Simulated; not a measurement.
All-electron atom: the plutonium ion Pu+ in [Rn] 5f6 7s1.

All-electron calculation, Dirac Kohn-Sham, PBEsol, spin-unpolarised, spherical densities, point nucleus; open shells fill j = l - 1/2 first. Program: a radial shooting solver on a logarithmic mesh with Libxc functionals.

Energy parts (hartree):
| part | energy |
|---|---|
| total | -29684.7109 |
| kinetic | 36886.7872 |
| electron-nucleus | -77104.5352 |
| Hartree | 11024.1768 |
| exchange-correlation | -491.1397 |

Orbitals (lengths in bohr, moments of r in powers of bohr; <r^-3> diverges for s and p1/2; r(max) is where P^2 peaks; r(90%) holds 90 % of the orbital's charge):
| orbital | occ. | eigenvalue (hartree) | r(90%) | r(max) | <r^-3> | <1/r> | small-component weight |
|---|---|---|---|---|---|---|---|
| 1s1/2 | 2 | -4485.971 | 0.0245 | 0.007796 | - | 128.0 | 1.34e-01 |
| 2s1/2 | 2 | -844.7444 | 0.0866 | 0.04694 | - | 32.50 | 3.18e-02 |
| 2p1/2 | 2 | -814.9069 | 0.0749 | 0.03331 | - | 32.36 | 3.19e-02 |
| 2p3/2 | 4 | -658.2483 | 0.0889 | 0.04251 | 38200 | 23.36 | 2.67e-02 |
| 3s1/2 | 2 | -214.7856 | 0.210 | 0.1326 | - | 11.78 | 1.09e-02 |
| 3p1/2 | 2 | -201.2685 | 0.202 | 0.1227 | - | 11.67 | 1.09e-02 |
| 3p3/2 | 4 | -164.9661 | 0.229 | 0.1409 | 9563 | 9.285 | 9.36e-03 |
| 3d3/2 | 4 | -143.8302 | 0.204 | 0.1081 | 1706 | 9.190 | 9.25e-03 |
| 3d5/2 | 6 | -136.5580 | 0.211 | 0.1130 | 1296 | 8.721 | 8.88e-03 |
| 4s1/2 | 2 | -55.49160 | 0.443 | 0.2949 | - | 5.051 | 4.00e-03 |
| 4p1/2 | 2 | -49.37404 | 0.445 | 0.2907 | - | 4.934 | 3.90e-03 |
| 4p3/2 | 4 | -39.80289 | 0.497 | 0.3259 | 2553 | 4.115 | 3.31e-03 |
| 4d3/2 | 4 | -30.14318 | 0.503 | 0.3133 | 429.4 | 3.938 | 3.10e-03 |
| 4d5/2 | 6 | -28.39645 | 0.519 | 0.3233 | 317.2 | 3.773 | 2.96e-03 |
| 4f5/2 | 6 | -15.68319 | 0.523 | 0.2734 | 79.37 | 3.515 | 2.62e-03 |
| 4f7/2 | 8 | -15.21949 | 0.530 | 0.2778 | 74.07 | 3.453 | 2.56e-03 |
| 5s1/2 | 2 | -12.53311 | 0.903 | 0.6092 | - | 2.256 | 1.32e-03 |
| 5p1/2 | 2 | -10.12160 | 0.945 | 0.6256 | - | 2.142 | 1.22e-03 |
| 5p3/2 | 4 | -7.79423 | 1.06 | 0.6981 | 617.7 | 1.834 | 1.01e-03 |
| 5d3/2 | 4 | -4.28201 | 1.21 | 0.7506 | 86.47 | 1.611 | 8.08e-04 |
| 5d5/2 | 6 | -3.93697 | 1.25 | 0.7743 | 62.83 | 1.548 | 7.62e-04 |
| 5f5/2 | 6 | -0.30270 | 2.32 | 0.9869 | 6.741 | 0.9755 | 3.32e-04 |
| 5f7/2 | 0 | -0.26583 | 2.45 | 1.008 | 6.014 | 0.9412 | 3.12e-04 |
| 6s1/2 | 2 | -2.01062 | 2.02 | 1.297 | - | 0.9397 | 3.13e-04 |
| 6p1/2 | 2 | -1.31983 | 2.31 | 1.417 | - | 0.8270 | 2.46e-04 |
| 6p3/2 | 4 | -0.95789 | 2.69 | 1.624 | 90.47 | 0.6951 | 1.82e-04 |
| 7s1/2 | 1 | -0.32713 | 5.44 | 3.307 | - | 0.3332 | 4.29e-05 |

The highest occupied level is 5f5/2 at -8.237 eV. The density falls to 0.001 e/bohr^3 at r = 4.58 bohr. Summed over all electrons, <r^2> = 73.91 bohr^2, which gives a Langevin (diamagnetic) susceptibility term of -58.5 x 10^-6 cm^3/mol.

Time and hardware: the calculation behind this took 0.25 s (wall time) on one thread (processor not recorded).
